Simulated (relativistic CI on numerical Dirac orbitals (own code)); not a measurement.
Sensitivity of the levels of Es¹⁶⁺ to α and to the nuclear radius

Method of calculation: Dirac-Coulomb-Breit CI, KLI orbitals optimised for each configuration, derivatives by finite differences, unscaled Slater integrals, QED left out (own radial code, finite nucleus).

CI space (outside the closed core [Xe] 4f14 5d10): 5f³6s², 5f6s²6p², 5f²6s²6p, 5f³6s6p, 5f⁵, 5f6s²6d², 5f6s²6p7s, 5f²6s²7p. Levels of other configurations are missing.

With x = (α/α₀)² − 1 an excitation energy changes as ω = ω₀ + qx; K = 2q/ω₀ is the relative enhancement. Terms are leading LS components, so labels can repeat. The field-shift factor is F = δν/δ⟨r²⟩ for the transition from the lowest level.

Lowest level 5f²6s²6p ⁴I°9/2.

```csv
Level,ω₀ (cm⁻¹),q (cm⁻¹),K,F (GHz/fm²)
5f²6s²6p ⁴G°5/2,5812.9,-226100,-77.8,177
5f³6s² ⁴I°9/2,13666.5,364000,53.3,-292
5f²6s²6p ²D°3/2,13979.2,110300,15.8,-88
5f²6s²6p ²G°7/2,15993.0,-38060,-4.76,28.6
5f²6s²6p ⁴G°5/2,23006.9,-158400,-13.8,135
5f²6s²6p ⁴I°11/2,24350.9,137700,11.3,-81.5
5f²6s²6p ⁴H°9/2,28407.3,16430,1.16,10.2
5f²6s²6p ⁴G°7/2,28520.3,-38750,-2.72,45.4
5f³6s² ⁴I°11/2,31806.0,298200,18.8,-226
5f²6s²6p ⁴F°5/2,32874.1,23210,1.41,-1.96
5f²6s²6p ⁴G°7/2,32984.6,-110800,-6.72,115
5f²6s²6p ⁴G°9/2,33422.8,172000,10.3,-119
5f³6s² ⁴S°3/2,34985.2,227100,13,-164
5f³6s² ⁴I°13/2,40147.6,326900,16.3,-248
5f³6s² ⁴F°3/2,42668.9,344600,16.2,-265
5f²6s²6p ⁴G°11/2,42711.5,80280,3.76,-32.6
5f²6s²6p ²I°13/2,46505.1,119600,5.14,-50.2
5f³6s² ⁴F°5/2,46697.3,326300,14,-259
5f³6s² ²G°7/2,48087.1,87430,3.64,-40.8
5f³6s² ²G°9/2,48469.0,236500,9.76,-170
5f²6s²6p ⁴D°1/2,48492.8,8647,0.357,2.82
5f²6s²6p ²D°5/2,51305.8,202000,7.87,-64
5f³6s² ⁴I°15/2,51834.8,455500,17.6,-328
```

At this charge transitions that keep the count of f electrons are usually good to a few per cent. Terms inside the open d or f shell come out 10 to 20 % too wide with unscaled integrals. Levels that differ in their count of f electrons can be misplaced by several ten thousand cm⁻¹, since the correlation energy of f electrons is missing or only estimated; rates across such gaps can be off by orders of magnitude. The computed lowest level isn't the tabulated ground level, which NIST ASD gives as 5f3 °; for such ions that label comes from theory and may be the wrong one.
